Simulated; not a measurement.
Consider the formal exchange of groups at the Si–Si bond: `O=C[SiH]([SiH3])[SiH3]` + `[SiH3]N[SiH2]Cl` → `[SiH3][SiH2]N[SiH2]Cl` + `O=C[SiH2][SiH3]`.

Gas-phase electronic energies from the program, PBE0-D4/def2-TZVP geometries. CBS: MP2 limit from def2 TZ/QZ plus the TZ coupled-cluster correction, frozen cores. Functionals use def2-TZVPP. Each species was taken in one conformer, which may not be the lowest.

| level | ΔE (kcal/mol) | difference from CCSD(T)/CBS |
| --- | --- | --- |
| PBE-D4 | 2.9 | -0.4 |
| r2SCAN-D4 | 3.3 | 0.0 |
| PBE0-D4 | 3.0 | -0.3 |
| ωB97X-V | 2.9 | -0.4 |
| ωB97M-V | 3.1 | -0.2 |
| PBE | 3.2 | -0.1 |
| r2SCAN | 3.4 | 0.1 |
| HF/def2-TZVPP | 3.9 | 0.6 |
| MP2/def2-TZVPP | 3.9 | 0.6 |
| SCS-MP2/def2-TZVPP | 3.8 | 0.5 |
| CCSD/def2-TZVPP | 3.4 | 0.1 |
| CCSD(T)/def2-TZVPP | 3.4 | 0.1 |
| MP2/def2-QZVPP | 3.9 | 0.6 |
| SCS-MP2/def2-QZVPP | 3.8 | 0.5 |
| HF/CBS(def2) | 3.9 | 0.6 |
| MP2/CBS(def2) | 3.8 | 0.5 |
| CCSD(T)/CBS | 3.3 | 0 |

Largest T1 diagnostic among the species: 0.016.

CCSD(T)/CBS has its own doubt, a few kJ/mol and more with outer-core shells, so smaller differences from it don't rank the levels.

Wall times of runs on species here (10 to 13 atoms): PBE-D4/def2-TZVPP single point (4 runs), 2.5 to 5.5 s each; CCSD(T)/def2-TZVPP single point (4 runs), 49 s to 8.8 min each. They ran on 2 to 4 threads of Arm Neoverse V1 or Arm Neoverse V2 (where recorded). Some hosts were shared, and the program was a development build.
